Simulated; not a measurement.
Reactions of C$_{2}$H$_{5}$F$_{3}$Si, SMILES `CC(F)(F)[SiH2]F`.

Calculated with an electronic-structure code (gas phase, PBE0-D4/def2-TZVP geometries, no zero-point term in ΔE). CBS: MP2 limit from def2 TZ/QZ plus the TZ coupled-cluster correction, frozen cores. This one scheme is used for every species. For Ge, Se outer-core shells are correlated without core-valence functions, which leaves a few kJ/mol of doubt a bond. Scalar relativity is left out up to krypton. One conformer a species, not always the lowest.

(1) Order these by ΔE at CCSD(T)/CBS, lowest first. (Best estimate.)
A. `CC(F)(F)[SiH2]F` + `N[SiH3]` → `F[SiH2]N[SiH3]` + `CC(F)F`
B. `CC(F)(F)[SiH2]F` + `ClCC1CO1` → `F[SiH2]C1CO1` + `CC(F)(F)CCl`
C. `CC(F)(F)[SiH2]F` + `CO[SiH2][SiH3]` → `F[SiH2]O[SiH2][SiH3]` + `CC(C)(F)F`
D. `CC(F)(F)[SiH2]F` + `[AlH2][SH]` → `F[SiH2][S][AlH2]` + `CC(F)F`
E. `CC(F)(F)[SiH2]F` + CH₃OH → `COC(C)(F)F` + `F[SiH3]`
F. `CC(F)(F)[SiH2]F` + `[SiH3][NH][GeH3]` → `F[SiH2]N[SiH3]` + `C[C](F)(F)[GeH3]`
G. `CC(F)(F)[SiH2]F` + `[SeH][SeH]` → `F[SiH2][SeH]` + `CC(F)(F)[SeH]`
H. `CC(F)(F)[SiH2]F` + H–F → `CC(F)(F)F` + `F[SiH3]`

Largest T1 diagnostic: 0.012, for `F[SiH2]O[SiH2][SiH3]`.

## Answers

(1) C (-245.1 kJ/mol), A (-116.0 kJ/mol), D (-105.3 kJ/mol), F (-67.4 kJ/mol), G (-48.4 kJ/mol), B (-26.2 kJ/mol), E (-15.1 kJ/mol), H (-6.5 kJ/mol).

Wall-clock times of runs on species here: PBE0-D4/def2-TZVP vibrational analysis (16 runs), 1.2 s to 2.9 min each. They ran on 2 to 4 threads of various AMD EPYC, Arm Neoverse and Intel Xeon processors (where recorded), plus one NVIDIA H100 GPU for one of the runs. Some shared hosts and GPUs; development build.
